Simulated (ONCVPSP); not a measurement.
## Te (Z = 52): ONCV pseudisation with PBE, fully relativistic reference atom.

```json
{
  "Element": "tellurium",
  "Generator": "ONCVPSP 4.0.1",
  "Type": "optimised norm-conserving Vanderbilt (ONCV)",
  "Functional": "PBE",
  "Relativity": "fully relativistic",
  "Frozen core": "[Kr] 4d10",
  "Valence charge": "6",
  "Reference configuration": "5s2 5p2 (charge +2)",
  "Partial waves": "5s: rc 1.45 bohr, ncon 3, nbas 8, qcut 4.8 1/bohr, 2 projectors, debl 2.4 Ha; 5p: rc 2.00 bohr, ncon 4, nbas 8, qcut 3.6 1/bohr, 1 projector",
  "Local potential": "polynomial inside 1.15 bohr (lpopt 5, dvloc0 4 Ha)",
  "Core correction": "none"
}
```

Open shells are filled in proportion to 2j + 1.

All-electron outer shells of the reference configuration (PBE, scalar-relativistic, ld1.x):

```
shell  level (eV)  outermost node (bohr)  outermost maximum (bohr)
   4p     -133.82                   0.38                      0.74
   4d      -60.99                   0.36                      0.81
   5s      -32.71                   0.91                      1.75
   5p      -22.30                   0.99                      2.04
```

**Question.** Does this generation succeed?

**Answer.** No. ONCVPSP 4.0.1 stopped with "ERROR pspot: first pseudo wave function has node, program will stop": the optimised pseudo-wave of the first projector has a node, so the radial equation cannot be inverted for a potential. It happened in the s channel.

The ONCVPSP run behind this lasted 0.26 s of wall time on one thread (processor not recorded).
